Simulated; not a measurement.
`CCB(Cl)Br` and `FB(Cl)Br` differ in one atom or group.

PBE0-D4/def2-TZVP geometries, multiplicity 1. Each molecule was computed in one conformer, which needn't be the lowest.

Scalar relativity is left out up to krypton.

```csv
property,`CCB(Cl)Br`
HOMO–LUMO gap (B3LYP/def2-TZVPP) / eV,6.55
LUMO energy (PBE/def2-TZVPP) / eV,-2.27
"ideal-gas entropy at 298 K and 1 bar (rigid rotor, harmonic PBE0-D4/def2-TZVP) / J/(mol·K)",357
zero-point energy (PBE0-D4/def2-TZVP) / kJ/mol,187.3
size of the dipole moment (B3LYP/def2-TZVPP) / D,1.49
LUMO energy (B3LYP/def2-TZVPP) / eV,-1.51
```

(1) Give the same properties after the change, and the shifts. (An estimate is asked.)

## Answers

(1) The program gave:
```csv
property,`FB(Cl)Br`,shift
HOMO–LUMO gap (B3LYP/def2-TZVPP) / eV,7.20,0.65
LUMO energy (PBE/def2-TZVPP) / eV,-2.14,0.13
"ideal-gas entropy at 298 K and 1 bar (rigid rotor, harmonic PBE0-D4/def2-TZVP) / J/(mol·K)",305,-52
zero-point energy (PBE0-D4/def2-TZVP) / kJ/mol,22.9,-164.4
size of the dipole moment (B3LYP/def2-TZVPP) / D,0.32,-1.17
LUMO energy (B3LYP/def2-TZVPP) / eV,-1.38,0.13
```

With PBE0 the HOMO falls by 0.54 eV and the LUMO rises by 0.15 eV, so the gap widens by about 0.69 eV. PBE moves the HOMO by -0.48 eV and ωB97M-V by -0.53 eV. The zero-point energy changes by -164.4 kJ/mol with -18 modes. Dipoles are sizes alone; their direction can turn. Modes under 60 cm⁻¹, often nearly free rotors, make the harmonic entropy too high.

B3LYP here is the variant with VWN-RPA as its local correlation; programs differ in this.

Spin–orbit coupling is left out; it splits and shifts lone-pair levels of the heavy atoms by tenths of an eV.

Positive LUMOs are unbound, so they and the gaps depend on the basis.

Wall times of runs on species here (4 to 10 atoms): PBE0-D4/def2-TZVPP single point (2 runs), 2.9 to 4 s each; B97M-V/def2-TZVPP single point (2 runs), 8.5 to 11 s each; wB97M-V/def2-TZVPP single point (2 runs), 12 to 13 s each; PBE0-D4/def2-TZVP relaxation (2 runs), 23 to 33 s each; PBE0-D4/def2-TZVP vibrational analysis (2 runs), 73 s to 2.9 min each. They ran on 2 to 4 threads (processor not recorded). The program was a development build.
